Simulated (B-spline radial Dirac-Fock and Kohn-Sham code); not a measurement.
**Compton profile of Fm⁷³⁺**

System: fermium as Fm⁷³⁺, [Ar] 3d9.

Model: the impulse approximation on Dirac-Fock orbitals of the configuration average with a finite nucleus. Program: a B-spline atomic structure program. pz is in atomic units of momentum; subshell profiles are per electron, for a selection of subshells; open shells are spread over both j values by their weights.

```
 pz   J total   J 2p3/2   J 3s1/2   J 3p1/2   J 3d5/2
  0    0.6155    0.0137    0.0495    0.0288    0.0217
1.3    0.6133    0.0137    0.0485    0.0288    0.0217
1.8    0.6113    0.0137    0.0476    0.0288    0.0217
2.6    0.6067    0.0137    0.0456    0.0288    0.0217
3.8    0.5965    0.0137    0.0416    0.0286    0.0217
5.4    0.5768    0.0137    0.0349    0.0281    0.0216
7.8    0.5350    0.0137    0.0241    0.0264    0.0214
 11    0.4613    0.0134    0.0125    0.0219    0.0205
 16    0.3349    0.0126   0.00487    0.0126    0.0166
 23    0.1987    0.0105   0.00401   0.00380   0.00931
 33   0.09820   0.00685   0.00240   0.00114   0.00290
 48   0.04023   0.00286  0.000411  0.000998  0.000437
 69   0.01553  0.000748  0.000125  0.000470  4.01e-05
 99  0.005940  0.000129  0.000103  0.000130  2.56e-06
```

J(0) = 0.6155. The 3p3/2 subshell gives the largest part, 21 %.

Mean momentum ⟨p⟩ by subshell (a.u.): 1s1/2 132, 2s1/2 47.0, 2p1/2 60.4, 2p3/2 45.8, 3s1/2 23.6, 3p1/2 27.9, 3p3/2 23.7, 3d3/2 28.2, 3d5/2 27.1.

Values without a named source are computed, but for edge energies of neutral atoms, which are taken from tables.
